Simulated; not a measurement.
Program: an electronic-structure code. Geometries: PBE0-D4/def2-TZVP. ΔE: electronic, gas phase. CBS: MP2 limit from def2 TZ/QZ plus the TZ coupled-cluster correction, frozen cores. Functionals use def2-TZVPP. B3LYP here is the variant with VWN-RPA as its local correlation; programs differ in this. One conformer a species, not always the lowest.

Consider the isomerisation: `C[SiH2][Al]([CH3])[Cl]` → `[SiH3][AlH][CH2]CCl`.

```json
{"level": "PBE-D4", "ΔE (kJ/mol)": "270.0", "difference from CCSD(T)/CBS": "-9.7"}
{"level": "r2SCAN-D4", "ΔE (kJ/mol)": "284.3", "difference from CCSD(T)/CBS": "4.6"}
{"level": "PBE0-D4", "ΔE (kJ/mol)": "276.5", "difference from CCSD(T)/CBS": "-3.2"}
{"level": "B3LYP-D4", "ΔE (kJ/mol)": "276.4", "difference from CCSD(T)/CBS": "-3.3"}
{"level": "ωB97X-V", "ΔE (kJ/mol)": "274.6", "difference from CCSD(T)/CBS": "-5.1"}
{"level": "ωB97M-V", "ΔE (kJ/mol)": "280.3", "difference from CCSD(T)/CBS": "0.6"}
{"level": "B2PLYP", "ΔE (kJ/mol)": "281.3", "difference from CCSD(T)/CBS": "1.6"}
{"level": "PBE", "ΔE (kJ/mol)": "271.1", "difference from CCSD(T)/CBS": "-8.6"}
{"level": "r2SCAN", "ΔE (kJ/mol)": "284.5", "difference from CCSD(T)/CBS": "4.8"}
{"level": "PBE0", "ΔE (kJ/mol)": "277.3", "difference from CCSD(T)/CBS": "-2.4"}
{"level": "B3LYP", "ΔE (kJ/mol)": "278.2", "difference from CCSD(T)/CBS": "-1.5"}
{"level": "HF/def2-TZVPP", "ΔE (kJ/mol)": "282.9", "difference from CCSD(T)/CBS": "3.2"}
{"level": "MP2/def2-TZVPP", "ΔE (kJ/mol)": "285.5", "difference from CCSD(T)/CBS": "5.8"}
{"level": "SCS-MP2/def2-TZVPP", "ΔE (kJ/mol)": "278.5", "difference from CCSD(T)/CBS": "-1.2"}
{"level": "CCSD/def2-TZVPP", "ΔE (kJ/mol)": "278.6", "difference from CCSD(T)/CBS": "-1.1"}
{"level": "CCSD(T)/def2-TZVPP", "ΔE (kJ/mol)": "277.0", "difference from CCSD(T)/CBS": "-2.7"}
{"level": "HF/def2-QZVPP", "ΔE (kJ/mol)": "282.6", "difference from CCSD(T)/CBS": "2.9"}
{"level": "MP2/def2-QZVPP", "ΔE (kJ/mol)": "287.0", "difference from CCSD(T)/CBS": "7.3"}
{"level": "SCS-MP2/def2-QZVPP", "ΔE (kJ/mol)": "280.5", "difference from CCSD(T)/CBS": "0.8"}
{"level": "HF/CBS(def2)", "ΔE (kJ/mol)": "282.5", "difference from CCSD(T)/CBS": "2.8"}
{"level": "MP2/CBS(def2)", "ΔE (kJ/mol)": "288.3", "difference from CCSD(T)/CBS": "8.6"}
{"level": "CCSD/CBS(def2)", "ΔE (kJ/mol)": "281.4", "difference from CCSD(T)/CBS": "1.7"}
{"level": "CCSD(T)/CBS", "ΔE (kJ/mol)": "279.7", "difference from CCSD(T)/CBS": "0"}
```

Largest T1 diagnostic among the species: 0.011.

From PBE to PBE0 (25 % exact exchange), in def2-TZVPP and without D4, ΔE moves by +6.1 kJ/mol.

CCSD(T)/CBS has its own doubt, a few kJ/mol and more with outer-core shells, so smaller differences from it don't rank the levels.

Wall times of runs on species here (13 atoms): PBE-D4/def2-TZVPP single point (2 runs), 1.8 to 3.6 s each; r2SCAN-D4/def2-TZVPP single point (2 runs), 2.9 to 6.5 s each; B3LYP-D4/def2-TZVPP single point (2 runs), 3.7 to 8 s each; wB97M-V/def2-TZVPP single point (2 runs), 8 to 18 s each; MP2/def2-QZVPP single point (2 runs), 16 to 37 s each; CCSD(T)/def2-TZVPP single point (2 runs), 1.8 to 4.8 min each. They ran on 4 threads of AMD EPYC 9R45 or Arm Neoverse V1. The hosts were shared, so the times are rough. The program was a development build.
